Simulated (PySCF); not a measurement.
Compounds:
1. SMILES FC(F)=C(F)[C@@H]1CCO1, C5H5F3O
2. `C=Cn1nccn1`, C4H5N3
3. `C=CC(=C)CC(F)(F)F`, C6H7F3
4. SMILES c1nc(C=C)[nH]n1, C4H5N3
5. 4-methyl-1,2,3-triazine (SMILES C1=CN=NN=C1C)
6. SMILES C(/N(C)C)=P\CCC#N, C6H11N2P
7. `CC(=O)/C(F)=C/C(F)F`, C5H5F3O

[PySCF: GFN2-xTB structure; shielding tensors at PBE0/pcSseg-1 (GIAO); a single conformation; gas phase; rapidly exchanging positions averaged; non-relativistic]

Scale: 1H (31.72 ppm) and 13C (186.93 ppm) against TMS (reference shieldings calculated alike). Shifts are as computed. Against solution values, carbons near 30 ppm lie about +3 ppm off and those near 130 ppm about +5 ppm. Of 1211 compounds with measured shifts, 218 miss one by over three times the rms of a fit or turn the order of signals round; such compounds aren't used in these exercises. OH and NH positions are gas-phase values without hydrogen bonding to other molecules.

(1) Which show a 13C signal above 185 ppm?

(2) Which show a 13C signal between 60 and 100 ppm?

(3) Which give exactly 6 13C signals?

Answers

(1) 6 (199.7: carbon double-bonded to a heavier main-group atom); 7 (197.1: ketone carbonyl carbon).

(2) 1 (80.5, 69.7: allylic sp3 CH bonded to O, sp3 CH2 bonded to O).

(3) 3 (δ 145.0, 144.9, 134.8, 132.0, 123.5, 40.1).

Cost: 7 timed runs behind this (PBE0/pcSseg-1 NMR shielding; inputs of 12 to 20 atoms) took 16 to 76 s of wall time each (median 44 s), on one thread of various Arm Neoverse processors (where recorded). Some hosts were shared, so the times are rough.
